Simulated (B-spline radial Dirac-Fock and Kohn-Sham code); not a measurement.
# Relativistic shifts of the levels of Bh¹⁰⁰⁺

System: the Bh¹⁰⁰⁺ ion in the configuration [He] 2s2 2p3 (predicted ground configuration).

Both columns are ΔSCF binding energies of the configuration average from a radial finite-basis atomic code: non-relativistic Hartree-Fock with a point nucleus, and Dirac-Fock with a finite nucleus and the Coulomb interaction alone, averaged over the two j levels with weights 2j+1.

| shell | Hartree-Fock (eV) | Dirac-Fock (eV) | shift (eV) | shift (%) |
| --- | --- | --- | --- | --- |
| 1s | 150815.7 | 184141.8 | +33326.12 | +22.10 |
| 2s | 36102.1 | 46369.5 | +10267.36 | +28.44 |
| 2p | 35757.0 | 39881.7 | +4124.79 | +11.54 |

Relativity binds 1s, 2s, 2p more strongly, among those listed most of all 2s in relative terms.

Values without a named source are computed, but for edge energies of neutral atoms, which are taken from tables.
